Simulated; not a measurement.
`BSBS` + `CC1=CC1F` → `BC1=CC1F` + `CSBS`  (formal exchange of groups at a B–S bond)

Program: an electronic-structure code. Geometries: PBE0-D4/def2-TZVP. ΔE: electronic, gas phase. CCSD(T)/CBS adds triple-zeta CCSD(T) − MP2 to the extrapolated MP2 energy (def2 sets, frozen cores). Functionals use def2-TZVPP. Each species was taken in one conformer, which may not be the lowest.

```json
{"level": "revPBE", "ΔE (kJ/mol)": "60.2"}
{"level": "r2SCAN", "ΔE (kJ/mol)": "61.5"}
```

Q: What does CCSD(T)/CBS give? (An estimate is asked.)

A: The calculation gave: +70.9 kJ/mol. The listed levels differ from it by -10.7, -9.4 kJ/mol.

Largest T1 diagnostic among the species: 0.015.

Leaving LDA and LC-ωPBE aside and taking each functional with its dispersion term where it has one, the values, not all of them listed here, spread over 16.5 kJ/mol, from BLYP-D4 to PBE-QIDH. LDA lies +4.4 kJ/mol from PBE without D4. From BLYP to BHLYP (50 % exact exchange), in def2-TZVPP and without D4, ΔE moves by +11.9 kJ/mol.

CCSD(T)/CBS has its own doubt, a few kJ/mol and more with outer-core shells, so smaller differences from it don't rank the levels.

Wall times of runs on species here (8 to 10 atoms): BLYP-D4/def2-TZVPP single point (4 runs), 1.9 to 4.1 s each; PBE0-D4/def2-TZVP vibrational analysis (4 runs), 89 s to 3.9 min each. They ran on 2 threads of various Arm Neoverse and Intel Xeon processors. The hosts were shared, so the times are rough. The program was a development build.
